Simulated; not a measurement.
Fl VII, configuration [Rn] 5f(5/2: 6, 7/2: 7) 6d(3/2: 4, 5/2: 5) (not the ground configuration). Method: Dirac Kohn-Sham, BLYP, spin-unpolarised, spherical densities, finite nucleus; Fermi nuclear charge, rms radius 6.1 fm (estimated from 0.836 A^(1/3) + 0.57 fm); computed with a radial shooting solver on a logarithmic mesh with Libxc functionals.

Normalised radial functions P(r) = r R(r) (large component), r in bohr:

r,6p3/2,6d3/2,6d5/2
0.00165,0.0086,0.0004,0.0001
0.0022,0.0141,0.0006,0.0002
0.002958,0.0231,0.0012,0.0004
0.003977,0.0373,0.0023,0.0009
0.005305,0.0580,0.0043,0.0020
0.007132,0.0888,0.0082,0.0044
0.009589,0.1303,0.0157,0.0095
0.01279,0.1787,0.0291,0.0193
0.0172,0.2267,0.0533,0.0384
0.02312,0.2503,0.0933,0.0722
0.03083,0.2160,0.1502,0.1237
0.04146,0.0893,0.2204,0.1928
0.05529,-0.1145,0.2723,0.2537
0.07434,-0.3053,0.2519,0.2569
0.09995,-0.2905,0.0969,0.1340
0.1333,0.0183,-0.1638,-0.1098
0.1792,0.4017,-0.3644,-0.3358
0.241,0.3503,-0.2403,-0.2762
0.3214,-0.2243,0.1972,0.1192
0.4321,-0.6490,0.5350,0.4991
0.5809,-0.1943,0.2840,0.3497
0.7748,0.7089,-0.3991,-0.2789
1.042,1.1507,-0.9454,-0.8677
1.389,0.8744,-0.9635,-0.9701
1.868,0.3765,-0.6045,-0.6590
2.511,0.0889,-0.2348,-0.2785
3.35,0.0108,-0.0539,-0.0704
4.504,0.0005,-0.0055,-0.0080

6p3/2: eigenvalue -140.70 eV, 4 radial nodes at r = 0.0475, 0.132, 0.291, 0.619 bohr, <r> = 1.13 bohr, 90 % of the charge inside 1.60 bohr. 6d3/2: eigenvalue -89.843 eV, 3 radial nodes at r = 0.112, 0.286, 0.661 bohr, <r> = 1.35 bohr, 90 % of the charge inside 1.95 bohr. 6d5/2: eigenvalue -84.357 eV, 3 radial nodes at r = 0.118, 0.299, 0.691 bohr, <r> = 1.42 bohr, 90 % of the charge inside 2.04 bohr.

The calculation behind this needed 0.26 s (wall time) on one thread (processor not recorded).
